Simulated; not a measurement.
The numbers below are computed, except where a source is named.
Hs11+, configuration [Hg] 5f14 6p3 (not the ground configuration).

Code: a radial shooting solver on a logarithmic mesh with Libxc functionals. Model: scalar-relativistic Kohn-Sham, BLYP, spin-polarised, spherical densities, finite nucleus; open shells are filled with parallel spins first (spin-orbit coupling, left out, can overturn this in heavy ions); Fermi nuclear charge, rms radius 5.97 fm (estimated from 0.836 A^(1/3) + 0.57 fm).

Energy parts (Ry):
| part | energy |
|---|---|
| total | -84987.3915 |
| kinetic | 109168.8642 |
| electron-nucleus | -222302.1847 |
| Hartree | 29409.5645 |
| exchange-correlation | -1263.6355 |

Orbitals (lengths in bohr, moments of r in powers of bohr; <r^-3> diverges for s and p1/2):
| orbital | occ. | eigenvalue (Ry) | <r^4> | <r> | <r^-3> | <r^2> |
|---|---|---|---|---|---|---|
| 1s up | 1 | -12811.65 | 7.842e-08 | 0.01051 | - | 0.0001598 |
| 1s down | 1 | -12811.63 | 7.842e-08 | 0.01051 | - | 0.0001598 |
| 2s up | 1 | -2571.907 | 9.790e-06 | 0.04408 | - | 0.002334 |
| 2s down | 1 | -2571.897 | 9.790e-06 | 0.04408 | - | 0.002334 |
| 2p up | 3 | -1984.734 | 0.00001107 | 0.04358 | 97470 | 0.002340 |
| 2p down | 3 | -1984.719 | 0.00001107 | 0.04358 | 97470 | 0.002340 |
| 3s up | 1 | -690.9752 | 0.0003465 | 0.1147 | - | 0.01511 |
| 3s down | 1 | -690.9644 | 0.0003465 | 0.1147 | - | 0.01511 |
| 3p up | 3 | -533.3866 | 0.0004871 | 0.1231 | 25240 | 0.01763 |
| 3p down | 3 | -533.3756 | 0.0004871 | 0.1231 | 25240 | 0.01763 |
| 3d up | 5 | -430.0099 | 0.0003888 | 0.1133 | 2338 | 0.01498 |
| 3d down | 5 | -429.9990 | 0.0003888 | 0.1133 | 2338 | 0.01498 |
| 4s up | 1 | -201.7870 | 0.006527 | 0.2449 | - | 0.06770 |
| 4s down | 1 | -201.7698 | 0.006526 | 0.2449 | - | 0.06770 |
| 4p up | 3 | -150.7001 | 0.01018 | 0.2719 | 7204 | 0.08394 |
| 4p down | 3 | -150.6824 | 0.01018 | 0.2719 | 7204 | 0.08393 |
| 4d up | 5 | -111.3193 | 0.01239 | 0.2807 | 626.0 | 0.09050 |
| 4d down | 5 | -111.3005 | 0.01239 | 0.2807 | 626.0 | 0.09049 |
| 4f up | 7 | -73.62895 | 0.01160 | 0.2678 | 146.5 | 0.08280 |
| 4f down | 7 | -73.61122 | 0.01160 | 0.2678 | 146.5 | 0.08279 |
| 5s up | 1 | -59.30522 | 0.09759 | 0.4870 | - | 0.2652 |
| 5s down | 1 | -59.26941 | 0.09756 | 0.4870 | - | 0.2652 |
| 5p up | 3 | -42.47515 | 0.1736 | 0.5594 | 1998 | 0.3510 |
| 5p down | 3 | -42.44200 | 0.1730 | 0.5592 | 1998 | 0.3507 |
| 5d up | 5 | -28.38969 | 0.3047 | 0.6346 | 151.1 | 0.4559 |
| 5d down | 5 | -28.34360 | 0.3013 | 0.6333 | 151.5 | 0.4539 |
| 5f up | 7 | -15.38213 | 0.7772 | 0.7730 | 24.61 | 0.6915 |
| 5f down | 7 | -15.28672 | 0.7554 | 0.7678 | 24.96 | 0.6819 |
| 6s up | 1 | -19.72209 | 1.631 | 0.9920 | - | 1.091 |
| 6s down | 1 | -19.52252 | 1.616 | 0.9885 | - | 1.084 |
| 6p up | 3 | -15.02688 | 3.263 | 1.180 | 444.4 | 1.543 |
| 6p down | 0 | -14.78722 | 3.304 | 1.181 | 446.3 | 1.548 |

The highest occupied level is 6p up at -204.45 eV. The electron density at the nucleus is 2.822e+07 e/bohr^3 (large components only).

The run behind this took 0.76 s on one thread (processor not recorded).
